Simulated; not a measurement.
Question: Species: the protactinium ion Pa1.75+. Configuration: [Rn] 5f2 7s1.25 (fractional occupations, a model configuration). All-electron calculation, Dirac Kohn-Sham, PBE, spin-unpolarised, spherical densities, finite nucleus; open shells are shared between the two j in proportion to 2j + 1; Fermi nuclear charge, rms radius 5.6995 fm. Program: a radial shooting solver on a logarithmic mesh with Libxc functionals. Some entries of the table are withheld. Estimate them.

orbital      occ.  eigenvalue (Ry)  <r> (bohr)
1s1/2           2        -8278.991     0.01388
2s1/2           2        -1540.637     0.05750
2p1/2           2        -1486.517     0.04661
2p3/2           4        -1220.087     0.05669
3s1/2           2              (1)      0.1496
3p1/2           2        -363.1571      0.1406
3p3/2           4        -301.9543      0.1588
3d3/2           4              (2)      0.1370
3d5/2           6              (3)      0.1424
4s1/2           2        -98.79609      0.3258
4p1/2           2              (4)         (5)
4p3/2           4              (6)         (7)
4d3/2           4        -53.56843      0.3579
4d5/2           6        -50.64110      0.3688
4f5/2           6        -26.86335      0.3597
4f7/2           8        -26.10879      0.3651
5s1/2           2        -22.44073      0.6831
5p1/2           2        -18.10759      0.7118
5p3/2           4        -14.41862      0.7910
5d3/2           4         -8.05334         (8)
5d5/2           6         -7.50924         (9)
6s1/2           2         -4.25331       1.510
6p1/2           2         -3.00876       1.686
6p3/2           4         -2.39862       1.908
5f5/2    0.857143         -1.10204       1.512
5f7/2     1.14286         -1.04830       1.554
7s1/2        1.25         -1.02264       3.600

Answer: 
(1) 3s1/2 eigenvalue (Ry): -388.0775
(2) 3d3/2 eigenvalue (Ry): -261.7945
(3) 3d5/2 eigenvalue (Ry): -249.3011
(4) 4p1/2 eigenvalue (Ry): -87.54393
(5) 4p1/2 <r> (bohr): 0.3242
(6) 4p3/2 eigenvalue (Ry): -71.68045
(7) 4p3/2 <r> (bohr): 0.3605
(8) 5d3/2 <r> (bohr): 0.8916
(9) 5d5/2 <r> (bohr): 0.9200

Cost: the calculation behind this needed 0.22 s of wall time on one thread (processor not recorded).
